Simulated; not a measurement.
Consider the redistribution: `NC[SiH]([SiH3])S` + `[OH][GeH]([OH])[F]` → `O[SiH]([SiH3])S` + `N[CH2][GeH]([OH])[F]`.

Computed with an electronic-structure code on PBE0-D4/def2-TZVP structures; ΔE is electronic, products minus reactants. CCSD(T)/CBS is the MP2 limit (def2-TZVPP, def2-QZVPP) plus CCSD(T) − MP2 in def2-TZVPP, frozen cores. DFT in def2-TZVPP. For Ge outer-core shells are correlated without core-valence functions, which leaves a few kJ/mol of doubt a bond. Scalar relativity is left out up to krypton. Each species was taken in one conformer, which may not be the lowest.

```tsv
species	r2SCAN energy (Eh)
`NC[SiH]([SiH3])S`	-1075.40390
`[OH][GeH]([OH])[F]`	-2329.19214
`O[SiH]([SiH3])S`	-1056.02968
`N[CH2][GeH]([OH])[F]`	-2348.57916
```

Problem. Work out ΔE.

Solution. ΔE = (-1056.02968) + (-2348.57916) − (-1075.40390) − (-2329.19214) = -0.01280 Eh = -33.6 kJ/mol. CCSD(T)/CBS gives -36.6 kJ/mol.

Largest T1 diagnostic among the species: 0.012.

In def2-TZVPP, CCSD(T) changes the Hartree–Fock value by +7.3 kJ/mol (the triples alone add +2.3 kJ/mol) and MP2 changes it by +8.1 kJ/mol. The D4 term adds +4.6 kJ/mol with B3LYP and +2.7 kJ/mol with PBE0; it sums over pairs of atoms, weighted by their polarisabilities, and B3LYP, whose exchange is more repulsive, gets the larger term.

B3LYP here is the variant with VWN-RPA as its local correlation; programs differ in this.

Wall-clock times of runs on species here (7 to 14 atoms): PBE0-D4/def2-TZVPP single point (4 runs), 2.1 to 3.8 s each on 2 to 4 threads, plus one NVIDIA H100 GPU for one of the runs; CCSD(T)/def2-TZVPP single point (4 runs), 7 s to 5.4 min each on 2 to 4 threads, plus one NVIDIA H100 GPU for one of the runs. They ran on various AMD EPYC and Arm Neoverse processors (where recorded). Some hosts and some GPUs were shared, and the program was a development build.
